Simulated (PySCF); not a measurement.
# CH₄Si (charge 0, multiplicity 1)

All values below come from PBE0-D3(BJ)/def2-TZVP in PySCF 2.14.0. In this run the bonds changed from the drawn structure [CH][SiH3].

The HOMO is -6.62 eV. The dipole moment comes out as 0.157 e·Å. The LUMO is -1.23 eV and the HOMO–LUMO gap is 5.39 eV. The total energy comes out as -329.7877 Ha and the cost is around 7 core-seconds (rough).

Bond lengths (Å): C1–Si2 1.699, C1–H3 1.084, C1–H6 1.084, Si2–H4 1.478, Si2–H5 1.478. Bond angles (°): Si2–C1–H3 122.1, Si2–C1–H6 122.1, H3–C1–H6 115.8, C1–Si2–H4 122.7, C1–Si2–H5 122.6, H4–Si2–H5 114.7.
Charge 0, spin multiplicity 1.
